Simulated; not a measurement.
Species: neutral rutherfordium. Configuration: [Rn] 5f14 7s2 7d2 (not the ground configuration).

Method: Dirac Kohn-Sham, revPBE, spin-unpolarised, spherical densities, finite nucleus; open shells fill j = l - 1/2 first; Fermi nuclear charge, rms radius 5.95 fm (estimated from 0.836 A^(1/3) + 0.57 fm); computed with a radial shooting solver on a logarithmic mesh with Libxc functionals.

Energy parts (hartree):
total: -38713.2742
kinetic: 51357.1814
electron-nucleus: -103575.8758
Hartree: 14111.4687
exchange-correlation: -606.0484

Orbitals (lengths in bohr, moments of r in powers of bohr; <r^-3> diverges for s and p1/2):
| orbital | occ. | eigenvalue (hartree) | <r> | <r^-3> | <r^2> |
|---|---|---|---|---|---|
| 1s1/2 | 2 | -5774.594 | 0.01125 | - | 0.0001814 |
| 2s1/2 | 2 | -1133.214 | 0.04625 | - | 0.002613 |
| 2p1/2 | 2 | -1099.742 | 0.03662 | - | 0.001736 |
| 2p3/2 | 4 | -835.4669 | 0.04863 | 55700 | 0.002888 |
| 3s1/2 | 2 | -297.1123 | 0.1214 | - | 0.01705 |
| 3p1/2 | 2 | -281.2393 | 0.1130 | - | 0.01506 |
| 3p3/2 | 4 | -218.4349 | 0.1344 | 14610 | 0.02105 |
| 3d3/2 | 4 | -193.5573 | 0.1151 | 2631 | 0.01555 |
| 3d5/2 | 6 | -181.8905 | 0.1211 | 1864 | 0.01710 |
| 4s1/2 | 2 | -81.22328 | 0.2612 | - | 0.07726 |
| 4p1/2 | 2 | -73.69089 | 0.2575 | - | 0.07571 |
| 4p3/2 | 4 | -56.34521 | 0.2977 | 4122 | 0.1007 |
| 4d3/2 | 4 | -44.52724 | 0.2903 | 715.5 | 0.09710 |
| 4d5/2 | 6 | -41.52565 | 0.3016 | 490.6 | 0.1045 |
| 4f5/2 | 6 | -25.95782 | 0.2826 | 129.6 | 0.09257 |
| 4f7/2 | 8 | -25.10497 | 0.2879 | 119.1 | 0.09592 |
| 5s1/2 | 2 | -19.51121 | 0.5261 | - | 0.3098 |
| 5p1/2 | 2 | -16.30981 | 0.5392 | - | 0.3269 |
| 5p3/2 | 4 | -11.66667 | 0.6224 | 1095 | 0.4351 |
| 5d3/2 | 4 | -6.99381 | 0.6733 | 165.5 | 0.5148 |
| 5d5/2 | 6 | -6.31584 | 0.7009 | 110.9 | 0.5579 |
| 5f5/2 | 6 | -1.08652 | 0.9246 | 17.56 | 1.025 |
| 5f7/2 | 8 | -0.97651 | 0.9531 | 15.62 | 1.093 |
| 6s1/2 | 2 | -3.21003 | 1.142 | - | 1.458 |
| 6p1/2 | 2 | -2.20964 | 1.254 | - | 1.768 |
| 6p3/2 | 4 | -1.44651 | 1.515 | 166.1 | 2.583 |
| 6d3/2 | 0 | -0.40923 | 2.187 | 12.35 | 5.543 |
| 6d5/2 | 0 | -0.36072 | 2.325 | 7.751 | 6.268 |
| 7s1/2 | 2 | -0.45930 | 2.881 | - | 9.293 |
| 7p1/2 | 0 | -0.26435 | 3.503 | - | 13.89 |
| 7p3/2 | 0 | -0.18309 | 4.311 | 17.82 | 21.11 |
| 7d3/2 | 2 | -0.04439 | 7.826 | 0.7534 | 68.97 |
| 7d5/2 | 0 | -0.04131 | 8.095 | 0.5164 | 73.72 |

The highest occupied level is 7d3/2 at -1.208 eV. The configuration is held as typed, so some empty levels lie below it. Summed over all electrons, <r^2> = 200.0 bohr^2, which gives a Langevin (diamagnetic) susceptibility term of -158 x 10^-6 cm^3/mol. The density falls to 0.001 e/bohr^3 at r = 4.85 bohr.

Time and hardware: the run behind this needed 0.19 s (wall time) on one thread (processor not recorded).
